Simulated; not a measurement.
All-electron atom: W65+ in [He] 2s2 2p5 (the NIST ground configuration). Method: scalar-relativistic Kohn-Sham, PBE, spin-unpolarised, spherical densities, point nucleus; computed with a radial shooting solver on a logarithmic mesh with Libxc functionals.

Unscreened Slater integrals over Kohn-Sham orbitals (cm^-1). Empty in this configuration: 3s.

\begin{tabular}{lr}
integral & value \\ \hline
F0(2p,2p) & 2953600 \\
F2(2p,2p) & 1400300 \\
F0(2p,2s) & 2744100 \\
G1(2p,2s) & 1568000 \\
F0(2p,1s) & 4019300 \\
G1(2p,1s) & 779150 \\
F0(2p,3s) & 1426100 \\
G1(2p,3s) & 153600 \\
F0(2s,2s) & 2613300 \\
F0(2s,1s) & 3704500 \\
G0(2s,1s) & 385740 \\
F0(2s,3s) & 1399100 \\
G0(2s,3s) & 123980 \\
F0(1s,1s) & 1.1390e+07 \\
F0(1s,3s) & 1659200 \\
G0(1s,3s) & 92920 \\
F0(3s,3s) & 1092600 \\
\end{tabular}

Derived for the open shells (J is the average intra-shell exchange parameter used in DFT+U). 2p: J = F2/5 = 280100 cm^-1.

The calculation behind this needed 0.05 s on one thread (processor not recorded).
